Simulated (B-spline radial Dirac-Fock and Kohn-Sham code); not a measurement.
Model: independent-particle radiative and Coulomb Auger rates from relativistic LDA hole-state orbitals, with Dirac-Fock energies. Program: a radial finite-basis atomic code. Free neutral atoms.

Q: Order these holes by natural width, smallest first.
A. Ga K (1s)
B. Sr M5 (3d5/2)
C. Cd M4 (3d3/2)
D. Mc M4 (3d3/2)
E. Re L3 (2p3/2)

A: B (0.0695 eV), C (0.411 eV), A (1.73 eV), E (4.95 eV), D (7.17 eV).

Values without a named source are computed, but for edge energies of neutral atoms, which are taken from tables.
